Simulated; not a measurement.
# Molecular dynamics, step by step

CHF3Li (charge +1), singlet, PBE0-D4/def2-SVP. Settings (timestep in fs, temperature in K; T counts 12 degrees of freedom):

```yaml
hamiltonian: {xc: pbe0, dispersion: d4}
md: {n_steps: 80, timestep: 0.5, temperature: 700, ensemble: nve, seed: 330, initial_velocities: maxwell_boltzmann}
```

Start:

```
atom    x (Å)    y (Å)    z (Å)
 Li1   0.2484   0.2636  -2.0349
  F2  -0.7298   0.7854  -0.3494
  C3  -0.0387  -0.0371   0.5012
  F4  -0.8172  -0.9923   0.8902
  F5   0.9283  -0.5542  -0.3205
  H6   0.4090   0.5346   1.3135
```

```json
{"step": "0", "time (fs)": "0.00", "potential energy less the start (meV)": "0.0", "kinetic energy (meV)": "361.9", "T (K)": "700"}
{"step": "5", "time (fs)": "2.50", "potential energy less the start (meV)": "126.6", "kinetic energy (meV)": "237.7", "T (K)": "460"}
{"step": "10", "time (fs)": "5.00", "potential energy less the start (meV)": "136.1", "kinetic energy (meV)": "226.6", "T (K)": "438"}
{"step": "15", "time (fs)": "7.50", "potential energy less the start (meV)": "272.3", "kinetic energy (meV)": "92.1", "T (K)": "178"}
{"step": "20", "time (fs)": "10.00", "potential energy less the start (meV)": "165.9", "kinetic energy (meV)": "196.6", "T (K)": "380"}
{"step": "25", "time (fs)": "12.50", "potential energy less the start (meV)": "212.1", "kinetic energy (meV)": "152.4", "T (K)": "295"}
{"step": "30", "time (fs)": "15.00", "potential energy less the start (meV)": "103.2", "kinetic energy (meV)": "259.0", "T (K)": "501"}
{"step": "35", "time (fs)": "17.50", "potential energy less the start (meV)": "218.6", "kinetic energy (meV)": "145.6", "T (K)": "282"}
{"step": "40", "time (fs)": "20.00", "potential energy less the start (meV)": "168.2", "kinetic energy (meV)": "194.7", "T (K)": "377"}
{"step": "45", "time (fs)": "22.50", "potential energy less the start (meV)": "224.2", "kinetic energy (meV)": "140.2", "T (K)": "271"}
{"step": "50", "time (fs)": "25.00", "potential energy less the start (meV)": "105.5", "kinetic energy (meV)": "256.7", "T (K)": "496"}
{"step": "55", "time (fs)": "27.50", "potential energy less the start (meV)": "173.0", "kinetic energy (meV)": "190.9", "T (K)": "369"}
{"step": "60", "time (fs)": "30.00", "potential energy less the start (meV)": "152.8", "kinetic energy (meV)": "210.4", "T (K)": "407"}
{"step": "65", "time (fs)": "32.50", "potential energy less the start (meV)": "229.8", "kinetic energy (meV)": "133.8", "T (K)": "259"}
{"step": "70", "time (fs)": "35.00", "potential energy less the start (meV)": "209.9", "kinetic energy (meV)": "152.7", "T (K)": "295"}
{"step": "75", "time (fs)": "37.50", "potential energy less the start (meV)": "246.1", "kinetic energy (meV)": "117.7", "T (K)": "228"}
{"step": "80", "time (fs)": "40.00", "potential energy less the start (meV)": "212.8", "kinetic energy (meV)": "150.9", "T (K)": "292"}
```

Step 5, positions (Å) and forces (eV/Å):

| atom | x | y | z | Fx | Fy | Fz |
| --- | --- | --- | --- | --- | --- | --- |
| Li1 | 0.233 | 0.262 | -2.061 | -0.022 | -0.009 | 0.171 |
| F2 | -0.725 | 0.784 | -0.352 | 0.357 | -0.076 | 0.324 |
| C3 | -0.035 | -0.035 | 0.533 | -1.153 | -1.281 | -3.299 |
| F4 | -0.809 | -0.987 | 0.877 | -0.516 | -0.629 | 0.390 |
| F5 | 0.923 | -0.557 | -0.317 | -0.048 | 0.493 | 0.549 |
| H6 | 0.325 | 0.507 | 1.339 | 1.382 | 1.504 | 1.865 |

Step 40, positions (Å) and forces (eV/Å):

```csv
atom,x,y,z,Fx,Fy,Fz
Li1,0.122,0.244,-2.172,0.001,-0.012,0.254
F2,-0.678,0.789,-0.337,-0.896,0.777,-0.844
C3,-0.033,-0.022,0.501,0.130,-0.522,2.262
F4,-0.823,-1.021,0.850,0.246,1.036,0.115
F5,0.923,-0.532,-0.243,1.490,-0.748,-1.493
H6,0.464,0.561,1.329,-0.972,-0.531,-0.294
```

Step 70, positions (Å) and forces (eV/Å):

```json
{"atom": "Li1", "x": "0.025", "y": "0.229", "z": "-2.168", "Fx": "0.041", "Fy": "0.082", "Fz": "0.347"}
{"atom": "F2", "x": "-0.686", "y": "0.832", "z": "-0.365", "Fx": "0.683", "Fy": "-1.364", "Fz": "0.675"}
{"atom": "C3", "x": "-0.050", "y": "-0.073", "z": "0.542", "Fx": "0.354", "Fy": "0.211", "Fz": "-2.329"}
{"atom": "F4", "x": "-0.857", "y": "-1.017", "z": "0.854", "Fx": "-0.053", "Fy": "-0.336", "Fz": "-0.587"}
{"atom": "F5", "x": "1.020", "y": "-0.536", "z": "-0.251", "Fx": "-1.867", "Fy": "0.548", "Fz": "1.065"}
{"atom": "H6", "x": "0.258", "y": "0.461", "z": "1.409", "Fx": "0.843", "Fy": "0.860", "Fz": "0.829"}
```

Last step (80):

```csv
atom,x (Å),y (Å),z (Å)
Li1,-0.0056,0.2295,-2.1443
F2,-0.6810,0.8213,-0.3711
C3,-0.0378,-0.0606,0.5442
F4,-0.8699,-1.0214,0.8406
F5,1.0260,-0.5331,-0.2443
H6,0.3796,0.5220,1.4599
```

The run took about 58 s on 4 CPU threads of an Intel Xeon Platinum 8259CL (shared host).
